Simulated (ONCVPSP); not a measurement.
**What one change does to a pseudopotential (Pa (Z = 91), ONCV)**

- Element: Pa (Z = 91)
- Generator: ONCVPSP 4.0.1
- Type: optimised norm-conserving Vanderbilt (ONCV)
- Functional: PW91
- Relativity: non-relativistic
- Frozen core: [Rn]
- Valence charge: 5
- Reference configuration: 5f2 6d1 7s2
- Partial waves: 7s: rc 4.00 bohr, ncon 5, nbas 10, qcut 1.5 1/bohr, 3 projectors, debl 1.9 Ha; p scattering state at 0.27 Ha: rc 4.20 bohr, ncon 4, nbas 8, qcut 2 1/bohr, 2 projectors, debl 2.4 Ha; 6d: rc 2.75 bohr, ncon 3, nbas 7, qcut 3.8 1/bohr, 2 projectors, debl 1.3 Ha; 5f: rc 1.45 bohr, ncon 4, nbas 8, qcut 9.9 1/bohr, 2 projectors, debl 1.6 Ha
- Local potential: polynomial inside 1.05 bohr (lpopt 3, dvloc0 0 Ha)
- Core correction: none

In the p channel the program set the typed energies aside and used 0.050, 2.450 Ha.

Change: d: rc 2.18.

Cutoffs: the cutoffs (Ha) at which the residual kinetic energy of the hardest occupied pseudo-wave falls to 1 and 0.1 mHa per electron; they do not see the model core or the augmentation charge, which bear on the density cutoff. Errors are all-electron minus pseudo energies relative to the spin-unpolarised reference configuration.

Predict the effect on cutoff, ghosts and configuration errors.

The potential gets neither clearly harder nor softer (43 Ha and 50 Ha → 43 Ha and 50 Ha); both files keep a bound ghost (p, s); the errors of the 3 common tests hardly move.

```csv
quantity,base,changed
"cutoff, loose",43 Ha,43 Ha
"cutoff, tight",50 Ha,50 Ha
loose cutoff by channel,"s 1.1 Ha, d 4.7 Ha, f 43 Ha","s 1.1 Ha, d 4.6 Ha, f 43 Ha"
bound ghosts,"s, p","s, p"
GHOST(+) flags under 300 eV,"s at 11.3 eV, d at 32.4 eV","s at 11.3 eV, d at 38.5 eV"
tests with a reliable result,3 of 4,3 of 4
"error for 5f2 6d1 7s1, meV [ΔE 5.58 eV]",-4.8,-4.8
"error for 5f2 6d1 7s0, meV [ΔE 15.76 eV]",+150,+150
"error for 5f2 6d0 7s0, meV [ΔE 34.71 eV]",+634,+642
s: phases at 4.06 bohr within 0.05 rad from the reference energy up to (Ha; the scan ends near 5),0.4,0.4
p: phases at 4.26 bohr within 0.05 rad from the reference energy up to (Ha; the scan ends near 5),0.6,0.6
f: phases at 1.47 bohr within 0.05 rad from the reference energy up to (Ha; the scan ends near 5),4.8,4.8
```

 A true bound ghost makes a file unfit for plane-wave use even where its test errors are small: the radial tests pick states by their node count and pass the ghost by.

Run times: two timed runs behind this took 12 s of wall time each, on one thread (processor not recorded).
